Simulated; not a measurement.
`OB[CH2][AlH2]` + CH₃NH₂ → `C[NH][AlH2]` + `CBO` at 700 K and 1 bar (ligand exchange at the Al–C bond).

Computed with an electronic-structure code on PBE0-D4/def2-TZVP structures; ΔE is electronic, products minus reactants. CCSD(T)/CBS adds triple-zeta CCSD(T) − MP2 to the extrapolated MP2 energy (def2 sets, frozen cores). Each species was taken in one conformer, which may not be the lowest.

```json
{"species": "`OB[CH2][AlH2]`", "CCSD(T)/CBS energy (Eh)": "-383.69129", "H − E (kJ/mol)": "251.4", "S (J/(mol·K))": "445.1"}
{"species": "CH₃NH₂", "CCSD(T)/CBS energy (Eh)": "-95.75281", "H − E (kJ/mol)": "207.6", "S (J/(mol·K))": "296.6"}
{"species": "`C[NH][AlH2]`", "CCSD(T)/CBS energy (Eh)": "-338.38977", "H − E (kJ/mol)": "238.2", "S (J/(mol·K))": "382.7"}
{"species": "`CBO`", "CCSD(T)/CBS energy (Eh)": "-141.08489", "H − E (kJ/mol)": "219.3", "S (J/(mol·K))": "348.2"}
```

H − E and S are ideal-gas, rigid-rotor, harmonic terms from PBE0-D4/def2-TZVP, for one conformer and one mirror image of each species. 1 Eh = 2625.50 kJ/mol, R = 8.31446 J/(mol·K).

By hand: ΔE, ΔH, ΔS and ΔG.

ΔE = (-338.38977) + (-141.08489) − (-383.69129) − (-95.75281) = -0.03056 Eh = -80.2 kJ/mol. Δ(H − E) = 238.2 + 219.3 − 251.4 − 207.6 = -1.5, so ΔH = -81.7 kJ/mol. ΔS = 382.7 + 348.2 − 445.1 − 296.6 = -10.8 J/(mol·K). ΔG = -81.7 − 700 × (-10.8)/1000 = -74.1 kJ/mol.

By hand: the equilibrium constant, and the temperature at which ΔG would vanish if ΔH and ΔS stayed fixed.

log₁₀ K = −ΔG/(RT ln 10) = 5.5. ΔG = 0 at ΔH/ΔS = 7565 K, far beyond where these terms or the molecules hold.

The number of gas molecules stays the same, so ΔS is small and ΔH decides. A doubt of 5 kJ/mol in ΔE shifts log₁₀ K by 0.4 here. Other conformers and mirror images would add mixing entropy, several J/(mol·K) or more a flexible species. These are equilibria of isolated gas molecules and say nothing of rates. Largest T1 diagnostic: 0.012 (customary marks: 0.02 for closed shells, 0.045 for open ones).

Wall-clock times of runs on species here (7 to 10 atoms): PBE0-D4/def2-TZVP relaxation (4 runs), 4.4 to 91 s each; PBE0-D4/def2-TZVP vibrational analysis (4 runs), 25 s to 2.6 min each. They ran on 2 threads of Arm Neoverse V1 (where recorded). Some hosts were shared, and the program was a development build.
